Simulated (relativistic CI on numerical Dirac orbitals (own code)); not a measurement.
## Cf XXXIX: sensitivity of the levels to the model

Base calculation: Dirac-Coulomb-Breit CI, orbitals from a KLI potential per configuration, a model potential for QED, unscaled Slater integrals.

Configurations in the expansion (outside the closed core [Kr]): 4d¹⁰4f¹⁴, 4d¹⁰4f¹³5s, 4d¹⁰4f¹²5s², 4d¹⁰4f¹³5p, 4d¹⁰4f¹²5s5p, 4d¹⁰4f¹³5d, 4d¹⁰4f¹²5p², 4d¹⁰4f¹²5s5d, 4d⁹4f¹⁴5s, 4d⁹4f¹³5s², 4d¹⁰4f¹²5p5d, 4d¹⁰4f¹³5f, 4d⁹4f¹³5s5p, 4d⁹4f¹⁴5p, 4d¹⁰4f¹³6s, 4d¹⁰4f¹²5d². Levels of other configurations are missing.

Variants: (1) P86 correlation estimate; (2) non-relativistic limit; (3) only the first 3 configurations. Shifts of the energy above 4d¹⁰4f¹⁴ ¹S0, in eV, for the lowest level and the first level of each name with at least 55 % of one term (blank where a level changes its place among those of its configuration and J or its character, or is not in the variant):

```
          Level     Base    Δ(1)      Δ(2)    Δ(3)
   4d¹⁰4f¹⁴ ¹S0    0.000   0.000     0.000   0.000
4d¹⁰4f¹³5s ³F°4  233.650  +1.503  +194.317  +0.076
4d¹⁰4f¹³5s ³F°2  250.712  +1.503  +177.255  +0.119
 4d¹⁰4f¹³5p ³D3  315.525  +1.768  +176.052        
 4d¹⁰4f¹³5p ³G3  332.811  +1.768  +160.572        
 4d¹⁰4f¹³5p ³G5  430.589  +1.768   +62.795        
 4d¹⁰4f¹³5p ³F4  434.175  +1.768                  
 4d¹⁰4f¹³5p ³D1  445.777  +1.768   +45.800        
4d¹⁰4f¹²5s² ³H6  476.928  +2.776  +390.843  +1.581
4d¹⁰4f¹²5s² ³F4  478.804  +2.776            +1.596
4d¹⁰4f¹²5s² ³H5  493.311  +2.776  +374.461  +1.570
4d¹⁰4f¹²5s² ³P0  495.669  +2.776  +384.179  +1.771
4d¹⁰4f¹²5s² ³F3  496.085  +2.776  +374.276  +1.610
4d¹⁰4f¹²5s² ³P2  501.838  +2.776            +1.692
4d¹⁰4f¹²5s² ¹I6  503.288  +2.776  +375.797  +1.672
4d¹⁰4f¹²5s² ³P1  505.812  +2.776  +374.037  +1.751
4d¹⁰4f¹²5s² ³H4  511.531  +2.776            +1.566
4d¹⁰4f¹²5s² ¹S0  531.691  +2.776            +1.771
4d¹⁰4f¹³5d ³P°2  554.851  +2.014   +53.925        
4d¹⁰4f¹³5d ³H°4  574.133  +2.016                  
4d¹⁰4f¹³5d ³F°2  575.250  +2.024
```

At this charge energies of transitions that change n are usually good to better than 1 %, and those within a shell (Δn = 0) to a few per cent.

Ionisation energy from the two ground configurations alone: base 1743.98 eV; P86 correlation estimate 1746.28 eV. The NIST ASD value (theoretical) is 1620 eV. The gap of more than 2 % comes from missing correlation, or from a tabulated value that is itself an estimate.

LS names give the leading component of a level, which can be under half, so a name can repeat, a term be missing and a line seem to break the LS rules.

Time and hardware: 4 timed runs behind this needed 0.16 to 1.4 s of wall time each, on one thread (processor not recorded).
